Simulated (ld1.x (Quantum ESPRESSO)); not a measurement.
**LDA (PZ) TM dataset for gallium (Ga), non-relativistic all-electron reference.**

Input for ld1.x (Quantum ESPRESSO) 7.5:

```
&input
   title='Ga', zed=31., rel=0, dft='PZ', iswitch=3,
   config='[Ar] 3d10 4s2 4p0.5',
   nld=3, rlderiv=2.60, eminld=-4.0, emaxld=5.0, deld=0.02
 /
 &inputp
   pseudotype=2, tm=.true., lloc=2,
   nlcc=.true., rcore=0.60,
   file_pseudopw='Ga.UPF', file_wfcaegen='ae.wfc', file_wfcncgen='nc.wfc', file_beta='beta', file_chi='chi'
 /
3
4S  1  0   2.00   0.00  1.80  1.80  0.0
4P  2  1   0.50   0.00  2.40  2.40  0.0
3D  3  2  10.00   0.00  1.00  1.00  0.0
 &test
   configts(1)='3d10 4s2 4p0.5'
 /
```

Command:

```bash
ld1.x < Ga.in > Ga.out
```

Output (shortened: banner, matrices, multipoles, cross overlaps and the repeated all-electron block are left out):

```
Program LD1 v.7.5
     --------------------------- All-electron run ----------------------------

     Ga

     atomic number is 31.00
     dft =PZ   lsd =0 sic =0 latt =0  beta=0.20 tr2=1.0E-14
     Exchange-correlation= PZ
                           (   1   1   0   0   0   0   0)
     mesh =1205 r(mesh) = 101.09016 a.u. xmin = -7.00 dx = 0.01250
     1 Ry =  13.60569312 eV

     n l     nl                  e(Ry)          e(Ha)          e(eV)
     1 0     1S 1( 2.00)      -740.6289      -370.3145    -10076.7700
     2 0     2S 1( 2.00)       -90.6863       -45.3431     -1233.8497
     2 1     2P 1( 6.00)       -80.4716       -40.2358     -1094.8724
     3 0     3S 1( 2.00)       -10.7674        -5.3837      -146.4973
     3 1     3P 1( 6.00)        -7.4534        -3.7267      -101.4093
     3 2     3D 1(10.00)        -1.7560        -0.8780       -23.8919
     4 0     4S 1( 2.00)        -0.9140        -0.4570       -12.4362
     4 1     4P 1( 0.50)        -0.4303        -0.2152        -5.8550

     final scf error:  9.2E-15 reached in  24 iterations

     Etot =   -3843.503109 Ry,   -1921.751555 Ha,  -52293.523824 eV

     Ekin =    3839.662332 Ry,    1919.831166 Ha,   52241.267382 eV
     Encl =   -9198.317182 Ry,   -4599.158591 Ha, -125149.480825 eV
     Eh   =    1658.779961 Ry,     829.389980 Ha,   22568.851103 eV
     Exc  =    -143.628220 Ry,     -71.814110 Ha,   -1954.161484 eV

     normalization and overlap integrals

     s(1S/1S) =  1.000000  <r> =   0.0495  <r2> =    0.0033  r(max) =   0.0327
     s(2S/2S) =  1.000000  <r> =   0.2219  <r2> =    0.0580  r(max) =   0.1856
     s(2P/2P) =  1.000000  <r> =   0.1924  <r2> =    0.0453  r(max) =   0.1482
     s(3S/3S) =  1.000000  <r> =   0.6639  <r2> =    0.5093  r(max) =   0.5718
     s(3P/3P) =  1.000000  <r> =   0.6847  <r2> =    0.5534  r(max) =   0.5718
     s(3D/3D) =  1.000000  <r> =   0.8052  <r2> =    0.8488  r(max) =   0.5305
     s(4S/4S) =  1.000000  <r> =   2.3060  <r2> =    6.1442  r(max) =   1.8984
     s(4P/4P) =  1.000000  <r> =   3.0521  <r2> =   10.9630  r(max) =   2.4073

     ------------------------ End of All-electron run ------------------------

     --------------------- Generating NC pseudopotential ---------------------

      Generating local pot.: lloc=2, matching radius rcloc =   1.0000

      Computing core charge for nlcc:

       r > 0.60 : true rho core
       r < 0.60 : rho core = a sin(br)/r    a=  28.35  b=   3.62

      Integrated core pseudo-charge :   9.09

      Wfc   4S  rcut= 1.806  Using Troullier-Martins method

      Wfc   4P  rcut= 2.377  Using Troullier-Martins method

     ------------------- End of pseudopotential generation -------------------

     Computing logarithmic derivative in   2.61113
     Computing logarithmic derivative in   2.61113
     Computing the partial wave expansion
     R is outside the sphere for l=    0 j= 0.00
     R is outside the sphere for l=    1 j= 0.00
       no projector for channel:   2

     ---------------------- Testing the pseudopotential ----------------------

     Ga

     atomic number is 31.00   valence charge is 13.00
     dft =PZ   lsd =0 sic =0 latt =0  beta=0.20 tr2=1.0E-14
     mesh =1205 r(mesh) = 101.09016 xmin = -7.00 dx = 0.01250

     n l     nl             e AE (Ry)        e PS (Ry)    De AE-PS (Ry)
     3 2     3D   1(10.00)       -1.75602       -1.75602       -0.00000
     1 0     4S   1( 2.00)       -0.91404       -0.91404       -0.00000
     2 1     4P   1( 0.50)       -0.43034       -0.43034       -0.00000

     eps = 2.5E-15  iter = 18

     Etot =   -3843.503109 Ry,   -1921.751555 Ha,  -52293.523824 eV
     Etotps =  -175.297394 Ry,     -87.648697 Ha,   -2385.042545 eV

     Ekin =     222.492362 Ry,     111.246181 Ha,    3027.162804 eV
     Encl =    -490.364577 Ry,    -245.182288 Ha,   -6671.749952 eV
     Ehrt =     139.406881 Ry,      69.703441 Ha,    1896.727248 eV
     Ecxc =     -48.433437 Ry,     -24.216718 Ha,    -658.970478 eV
     (Ecc =     -19.548460 Ry,      -9.774230 Ha,    -265.970352 eV)
     Epseu=       1.601376 Ry,       0.800688 Ha,      21.787833 eV

     ---------------------- End of pseudopotential test ----------------------
```

Note: ghost states, extra bound levels that the all-electron valence spectrum of the same l lacks: s at -521.9 eV, p at -220.4 eV. A true bound ghost makes a file unfit for plane-wave use.

Generation and configuration tests took about 2.4 s on one core of a shared server CPU.

Transferability test of the new file with ld1.x, input:

```
&input
   title='Ga', zed=31., rel=0, dft='PZ', iswitch=2,
   config='[Ar] 3d10 4s2 4p0.5'
 /
 &test
   file_pseudo='Ga.UPF', nconf=10,
   configts(1)='3d10 4s2 4p0.5',
   configts(2)='3d10 4s2 4p1',
   configts(3)='3d10 4s2 4p0',
   configts(4)='3d10 4s1 4p0',
   configts(5)='3d9 4s2 4p1',
   configts(6)='3d10 4s1 4p1',
   configts(7)='3d10 4s0 4p3',
   configts(8)='3d10 4s0 4p0',
   configts(9)='3d10 4s2 4p0.5', lsdts(9)=1,
   configts(10)='3d10 4s2 4p1', lsdts(10)=1
 /
```

```bash
ld1.x < Ga.test.in > Ga.test.out
```

Pseudopotential blocks of its output, shortened (energy terms left out; the distinct warnings before each block abridged to one line each):

```
     ---------------------- Testing the pseudopotential ----------------------

     n l     nl             e AE (Ry)        e PS (Ry)    De AE-PS (Ry)
     3 2     3D   1(10.00)       -1.75602       -1.75602       -0.00000
     1 0     4S   1( 2.00)       -0.91404       -0.91404       -0.00000
     2 1     4P   1( 0.50)       -0.43034       -0.43034       -0.00000

     eps = 2.6E-15  iter = 18

     Etot =   -3843.503109 Ry,   -1921.751555 Ha,  -52293.523824 eV
     Etotps =  -175.297394 Ry,     -87.648697 Ha,   -2385.042545 eV

     ---------------------- End of pseudopotential test ----------------------

          ---------------------- Testing the pseudopotential ----------------------

     n l     nl             e AE (Ry)        e PS (Ry)    De AE-PS (Ry)
     3 2     3D   1(10.00)       -1.47153       -1.47312        0.00159
     1 0     4S   1( 2.00)       -0.65632       -0.65638        0.00006
     2 1     4P   1( 1.00)       -0.20371       -0.20374        0.00003

     eps = 3.7E-15  iter = 18

     Etot =   -3843.660198 Ry,   -1921.830099 Ha,  -52295.661120 eV
     Etotps =  -175.454494 Ry,     -87.727247 Ha,   -2387.180001 eV
     dEtot_ae =      -0.157088 Ry
     dEtot_ps =      -0.157100 Ry,   Delta E=       0.000012 Ry

     ---------------------- End of pseudopotential test ----------------------

          ---------------------- Testing the pseudopotential ----------------------

     n l     nl             e AE (Ry)        e PS (Ry)    De AE-PS (Ry)
     3 2     3D   1(10.00)       -2.08400       -2.08152       -0.00248
     1 0     4S   1( 2.00)       -1.20244       -1.20247        0.00003
     2 1     4P   1( 0.00)       -0.68567       -0.68572        0.00005

     eps = 9.3E-15  iter = 20

     Etot =   -3843.225099 Ry,   -1921.612550 Ha,  -52289.741306 eV
     Etotps =  -175.019381 Ry,     -87.509691 Ha,   -2381.259990 eV
     dEtot_ae =       0.278010 Ry
     dEtot_ps =       0.278013 Ry,   Delta E=      -0.000003 Ry

     ---------------------- End of pseudopotential test ----------------------

          ---------------------- Testing the pseudopotential ----------------------

     n l     nl             e AE (Ry)        e PS (Ry)    De AE-PS (Ry)
     3 2     3D   1(10.00)       -2.95607       -2.94575       -0.01032  !
     1 0     4S   1( 1.00)       -1.91298       -1.91424        0.00126
     2 1     4P   1( 0.00)       -1.32148       -1.32264        0.00115

     eps = 7.3E-15  iter = 18

     Etot =   -3841.671917 Ry,   -1920.835958 Ha,  -52268.609176 eV
     Etotps =  -173.465745 Ry,     -86.732873 Ha,   -2360.121701 eV
     dEtot_ae =       1.831193 Ry
     dEtot_ps =       1.831648 Ry,   Delta E=      -0.000455 Ry

     ---------------------- End of pseudopotential test ----------------------

          BEWARE! Errors in PS-KS equations
     Warning: n=1, l=0 expected 0 nodes, found 1
     Warning: n=2, l=1 expected 0 nodes, found 3
     Warning: n=3, l=2 expected 0 nodes, found 2
     ---------------------- Testing the pseudopotential ----------------------

     n l     nl             e AE (Ry)        e PS (Ry)    De AE-PS (Ry)
     3 2     3D   1( 9.00)       -2.78964       -0.00000       -2.78964  !
     1 0     4S   1( 2.00)       -1.41470       -0.00419       -1.41051  !
     2 1     4P   1( 1.00)       -0.83440       -0.00128       -0.83312  !

     eps = 7.3E-15  iter = 58

     Etot =   -3841.553768 Ry,   -1920.776884 Ha,  -52267.001685 eV
     Etotps =   -55.059530 Ry,     -27.529765 Ha,    -749.123064 eV
     dEtot_ae =       1.949341 Ry
     dEtot_ps =     120.237864 Ry,   Delta E=    -118.288523 Ry

     ---------------------- End of pseudopotential test ----------------------

          ---------------------- Testing the pseudopotential ----------------------

     n l     nl             e AE (Ry)        e PS (Ry)    De AE-PS (Ry)
     3 2     3D   1(10.00)       -2.21030       -2.20631       -0.00398
     1 0     4S   1( 1.00)       -1.27796       -1.27806        0.00010
     2 1     4P   1( 1.00)       -0.74810       -0.74815        0.00004

     eps = 4.7E-15  iter = 20

     Etot =   -3842.701977 Ry,   -1921.350989 Ha,  -52282.623864 eV
     Etotps =  -174.496240 Ry,     -87.248120 Ha,   -2374.142288 eV
     dEtot_ae =       0.801132 Ry
     dEtot_ps =       0.801154 Ry,   Delta E=      -0.000022 Ry

     ---------------------- End of pseudopotential test ----------------------

          ---------------------- Testing the pseudopotential ----------------------

     n l     nl             e AE (Ry)        e PS (Ry)    De AE-PS (Ry)
     3 2     3D   1(10.00)       -1.72083       -1.71938       -0.00145
     1 0     4S   1( 0.00)       -0.79908       -0.79919        0.00011
     2 1     4P   1( 3.00)       -0.30380       -0.30372       -0.00008

     eps = 7.9E-15  iter = 19

     Etot =   -3842.710220 Ry,   -1921.355110 Ha,  -52282.736017 eV
     Etotps =  -174.504324 Ry,     -87.252162 Ha,   -2374.252277 eV
     dEtot_ae =       0.792889 Ry
     dEtot_ps =       0.793070 Ry,   Delta E=      -0.000181 Ry

     ---------------------- End of pseudopotential test ----------------------

          ---------------------- Testing the pseudopotential ----------------------

     n l     nl             e AE (Ry)        e PS (Ry)    De AE-PS (Ry)
     3 2     3D   1(10.00)       -3.91072       -3.89495       -0.01577  !
     1 0     4S   1( 0.00)       -2.65089       -2.65853        0.00764  !
     2 1     4P   1( 0.00)       -1.98359       -1.99094        0.00735  !

     eps = 5.4E-16  iter = 13

     Etot =   -3839.388551 Ry,   -1919.694275 Ha,  -52237.542405 eV
     Etotps =  -171.178782 Ry,     -85.589391 Ha,   -2329.005981 eV
     dEtot_ae =       4.114558 Ry
     dEtot_ps =       4.118612 Ry,   Delta E=      -0.004053 Ry

     ---------------------- End of pseudopotential test ----------------------

          ---------------------- Testing the pseudopotential ----------------------

     n l     nl             e AE (Ry)        e PS (Ry)    De AE-PS (Ry)
     3 2     3D   1( 5.00)       -1.75647       -1.75627       -0.00020
     1 0     4S   1( 1.00)       -0.92458       -0.92465        0.00007
     2 1     4P   1( 0.50)       -0.44113       -0.44117        0.00003
     3 2     3D   2( 5.00)       -1.75363       -1.75384        0.00021
     1 0     4S   2( 1.00)       -0.90121       -0.90113       -0.00008
     2 1     4P   2( 0.00)       -0.41703       -0.41699       -0.00004

     eps = 1.5E-15  iter = 14

     Etot =   -3843.506101 Ry,   -1921.753051 Ha,  -52293.564531 eV
     Etotps =  -175.300395 Ry,     -87.650198 Ha,   -2385.083384 eV
     dEtot_ae =      -0.002992 Ry
     dEtot_ps =      -0.003002 Ry,   Delta E=       0.000010 Ry

     ---------------------- End of pseudopotential test ----------------------

          ---------------------- Testing the pseudopotential ----------------------

     n l     nl             e AE (Ry)        e PS (Ry)    De AE-PS (Ry)
     3 2     3D   1( 5.00)       -1.46943       -1.47070        0.00127
     1 0     4S   1( 1.00)       -0.67151       -0.67168        0.00017
     2 1     4P   1( 1.00)       -0.21917       -0.21924        0.00007
     3 2     3D   2( 5.00)       -1.46476       -1.46672        0.00196
     1 0     4S   2( 1.00)       -0.63198       -0.63189       -0.00009
     2 1     4P   2( 0.00)       -0.17923       -0.17918       -0.00005

     eps = 4.9E-15  iter = 21

     Etot =   -3843.669998 Ry,   -1921.834999 Ha,  -52295.794453 eV
     Etotps =  -175.464318 Ry,     -87.732159 Ha,   -2387.313671 eV
     dEtot_ae =      -0.166888 Ry
     dEtot_ps =      -0.166925 Ry,   Delta E=       0.000036 Ry

     ---------------------- End of pseudopotential test ----------------------
```
